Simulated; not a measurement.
Ionisation of the thorium ion Th+, [Rn] 6d1 7s2, to [Rn] 5f1 6d1 as the strength of local exchange is varied. Calculated with a radial shooting solver on a logarithmic mesh with Libxc functionals: Dirac Kohn-Sham, Slater X-alpha exchange (alpha = 2/3 is LDA exchange), no correlation, spin-unpolarised, spherical densities, finite nucleus; open shells fill j = l - 1/2 first; Fermi nuclear charge, rms radius 5.7848 fm.

alpha,E(Th+) (hartree),exchange (hartree),IE (eV),-e of the level emptied (eV),<r> of it (bohr)
0.555,-26426.0858,-361.9855,12.299,8.552 (7s1/2),3.865
0.603,-26457.4110,-393.7529,12.038,8.850 (7s1/2),3.824
0.667,-26499.2349,-436.2235,11.662,9.254 (7s1/2),3.770
0.728,-26539.1590,-476.8245,11.275,9.648 (7s1/2),3.720
1.009,-26723.8359,-665.3825,9.175,11.564 (7s1/2),3.507
1.042,-26745.6064,-687.6909,8.896,11.799 (7s1/2),3.484

NIST Atomic Spectra Database: 12.1 +/- 0.2 eV (measured). The Delta-SCF value meets it near alpha = 0.59. Spin polarisation and multiplet splitting are left out, so open shells lie too high by an amount that depends on their filling.

Beside tabulated values, note that spin-unpolarised runs miss the spin-polarisation part of the exchange energy of open shells.

Timing: 12 timed runs behind this took 0.18 to 0.21 s of wall time each (median 0.19 s), on one thread (processor not recorded).
